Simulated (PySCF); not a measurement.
C6H17N2Si, charge +1, singlet, geometry from GFN2-xTB of the parent state (a state made from the parent by changing its charge); DF-HF/3-21G in PySCF.

The PySCF input:
```python
from pyscf import gto, scf

mol = gto.M(
    atom='''
C     1.998874   -0.612181    1.371393
N     1.482944   -0.382192    0.114880
C     2.049960   -1.199986   -0.929442
Si    0.027150    0.543950   -0.151007
C     0.048209    2.019638    1.064060
C     0.010460    1.179195   -1.942587
N    -1.336118   -0.514183    0.042411
C    -1.386370   -1.455335    1.137988
C    -2.651899   -0.186202   -0.453825
H     2.956650   -1.091631    1.442111
H     1.667741    0.021833    2.166945
H     3.140055   -1.122520   -0.914653
H     1.684828   -0.870414   -1.896903
H     1.781555   -2.252261   -0.795181
H    -0.161496    1.695789    2.079070
H    -0.713201    2.746562    0.796383
H     1.003764    2.534148    1.073834
H     0.989816    1.536129   -2.242335
H    -0.676935    2.011920   -2.042850
H    -0.298899    0.413596   -2.645921
H    -1.955526   -1.058880    1.987596
H    -1.867220   -2.381350    0.809435
H    -0.376802   -1.679542    1.472051
H    -2.566221    0.487918   -1.300149
H    -3.163202   -1.097263   -0.777771
H    -3.268188    0.294528    0.315869
''',
    basis='3-21g',
    charge=1,
    spin=0,
    verbose=4,
)

mf = scf.RHF(mol)
mf = mf.density_fit(auxbasis='def2-universal-jkfit')
mf.kernel()
```

What the program printed (banner, timings and long lists left out):

```
PySCF version 2.14.0

[INPUT] verbose = 4
[INPUT] num. atoms = 26
[INPUT] num. electrons = 80
[INPUT] charge = 1
[INPUT] spin (= nelec alpha-beta = 2S) = 0
[INPUT] symmetry False subgroup None
[INPUT] Mole.unit = angstrom
[INPUT] Symbol           X                Y                Z      unit          X                Y                Z       unit  Magmom
[INPUT]  1 C      1.998874000000  -0.612181000000   1.371393000000 AA    3.777324417514  -1.156854428662   2.591557179146 Bohr   0.0
[INPUT]  2 N      1.482944000000  -0.382192000000   0.114880000000 AA    2.802358018067  -0.722238207000   0.217091737190 Bohr   0.0
[INPUT]  3 C      2.049960000000  -1.199986000000  -0.929442000000 AA    3.873862966313  -2.267644893312  -1.756390828668 Bohr   0.0
[INPUT]  4 Si     0.027150000000   0.543950000000  -0.151007000000 AA    0.051306064282   1.027916525457  -0.285361872892 Bohr   0.0
[INPUT]  5 C      0.048209000000   2.019638000000   1.064060000000 AA    0.091101806739   3.816562690764   2.010781980105 Bohr   0.0
[INPUT]  6 C      0.010460000000   1.179195000000  -1.942587000000 AA    0.019766535263   2.228355597456  -3.670957403140 Bohr   0.0
[INPUT]  7 N     -1.336118000000  -0.514183000000   0.042411000000 AA   -2.524897090102  -0.971665047907   0.080145174669 Bohr   0.0
[INPUT]  8 C     -1.386370000000  -1.455335000000   1.137988000000 AA   -2.619859607313  -2.750184569494   2.150485653042 Bohr   0.0
[INPUT]  9 C     -2.651899000000  -0.186202000000  -0.453825000000 AA   -5.011362820008  -0.351870783846  -0.857604958481 Bohr   0.0
[INPUT] 10 H      2.956650000000  -1.091631000000   1.442111000000 AA    5.587258746195  -2.062883619085   2.725194831223 Bohr   0.0
[INPUT] 11 H      1.667741000000   0.021833000000   2.166945000000 AA    3.151573736708   0.041258390478   4.094932576996 Bohr   0.0
[INPUT] 12 H      3.140055000000  -1.122520000000  -0.914653000000 AA    5.933843966071  -2.121255369347  -1.728443669012 Bohr   0.0
[INPUT] 13 H      1.684828000000  -0.870414000000  -1.896903000000 AA    3.183863486999  -1.644844074987  -3.584627154866 Bohr   0.0
[INPUT] 14 H      1.781555000000  -2.252261000000  -0.795181000000 AA    3.366651025850  -4.256156451039  -1.502674309458 Bohr   0.0
[INPUT] 15 H     -0.161496000000   1.695789000000   2.079070000000 AA   -0.305183210213   3.204576775050   3.928872893799 Bohr   0.0
[INPUT] 16 H     -0.713201000000   2.746562000000   0.796383000000 AA   -1.347754561766   5.190249964138   1.504945760259 Bohr   0.0
[INPUT] 17 H      1.003764000000   2.534148000000   1.073834000000 AA    1.896839053698   4.788845679114   2.029252163246 Bohr   0.0
[INPUT] 18 H      0.989816000000   1.536129000000  -2.242335000000 AA    1.870481153712   2.902863102002  -4.237399029527 Bohr   0.0
[INPUT] 19 H     -0.676935000000   2.011920000000  -2.042850000000 AA   -1.279221754132   3.801977784535  -3.860427013568 Bohr   0.0
[INPUT] 20 H     -0.298899000000   0.413596000000  -2.645921000000 AA   -0.564837248906   0.781583166216  -5.000066037235 Bohr   0.0
[INPUT] 21 H     -1.955526000000  -1.058880000000   1.987596000000 AA   -3.695408569466  -2.000993198779   3.756012086281 Bohr   0.0
[INPUT] 22 H     -1.867220000000  -2.381350000000   0.809435000000 AA   -3.528534414310  -4.500099306733   1.529610465637 Bohr   0.0
[INPUT] 23 H     -0.376802000000  -1.679542000000   1.472051000000 AA   -0.712052583188  -3.173874394704   2.781773231392 Bohr   0.0
[INPUT] 24 H     -2.566221000000   0.487918000000  -1.300149000000 AA   -4.849454865107   0.922031391246  -2.456925531127 Bohr   0.0
[INPUT] 25 H     -3.163202000000  -1.097263000000  -0.777771000000 AA   -5.977585456676  -2.073526556619  -1.469774177629 Bohr   0.0
[INPUT] 26 H     -3.268188000000   0.294528000000   0.315869000000 AA   -6.175980243590   0.556577256016   0.596905901240 Bohr   0.0

nuclear repulsion = 601.264714266438
number of shells = 81
number of NR pGTOs = 198
number of NR cGTOs = 119
basis = 3-21g
ecp = {}

******** <class 'pyscf.df.df_jk.DFRHF'> ********
method = DFRHF
initial guess = minao
damping factor = 0
level_shift factor = 0
DIIS = <class 'pyscf.scf.diis.CDIIS'>
diis_start_cycle = 1
diis_space = 8
diis_damp = 0
SCF conv_tol = 1e-09
SCF conv_tol_grad = None
SCF max_cycles = 50
direct_scf = False
Set gradient conv threshold to 3.16228e-05
Initial guess from minao.
******** <class 'pyscf.df.df.DF'> ********
auxbasis = def2-universal-jkfit
init E= -632.746994305495
  HOMO = -0.217997271456935  LUMO = -0.0372710474522089  gap/eV = 4.91781
cycle= 1 E= -631.183873576848  delta_E= 1.56  |g|=  0.6  |ddm|=  4.4
  HOMO = -0.482554229098272  LUMO = -0.254557315137161  gap/eV = 6.20411
cycle= 2 E= -631.304706296516  delta_E= -0.121  |g|= 0.21  |ddm|= 1.03
  HOMO = -0.474925315288046  LUMO = -0.140769485419394  gap/eV = 9.09284
cycle= 3 E= -631.315272098197  delta_E= -0.0106  |g|= 0.0563  |ddm|= 0.215
  HOMO = -0.471073786010441  LUMO = -0.141663368022471  gap/eV = 8.96371
cycle= 4 E= -631.316224908766  delta_E= -0.000953  |g|= 0.0236  |ddm|= 0.0917
  HOMO = -0.472807088387327  LUMO = -0.143460914983407  gap/eV = 8.96197
cycle= 5 E= -631.316358637436  delta_E= -0.000134  |g|= 0.00403  |ddm|= 0.0216
  HOMO = -0.47341993300399  LUMO = -0.143440710844882  gap/eV = 8.97919
cycle= 6 E= -631.316365884689  delta_E= -7.25e-06  |g|= 0.00125  |ddm|= 0.00859
  HOMO = -0.473150211160493  LUMO = -0.143281840845756  gap/eV = 8.97618
cycle= 7 E= -631.316366606726  delta_E= -7.22e-07  |g|= 0.000423  |ddm|= 0.00237
  HOMO = -0.47324338192017  LUMO = -0.143224784787305  gap/eV = 8.98026
cycle= 8 E= -631.316366718526  delta_E= -1.12e-07  |g|= 0.000163  |ddm|= 0.00106
  HOMO = -0.473240066405156  LUMO = -0.143215788839714  gap/eV = 8.98042
cycle= 9 E= -631.316366738634  delta_E= -2.01e-08  |g|= 6.02e-05  |ddm|= 0.000426
  HOMO = -0.473244301813956  LUMO = -0.143217843480889  gap/eV = 8.98048
cycle= 10 E= -631.31636674175  delta_E= -3.12e-09  |g|= 2.31e-05  |ddm|= 0.000155
  HOMO = -0.473242581660643  LUMO = -0.143216737238224  gap/eV = 8.98046
cycle= 11 E= -631.31636674226  delta_E= -5.11e-10  |g|= 7.55e-06  |ddm|= 6.43e-05
  HOMO = -0.47324366937613  LUMO = -0.143217449469782  gap/eV = 8.98047
Extra cycle  E= -631.316366742286  delta_E= -2.52e-11  |g|= 3.65e-06  |ddm|= 1.39e-05
converged SCF energy = -631.316366742286
```
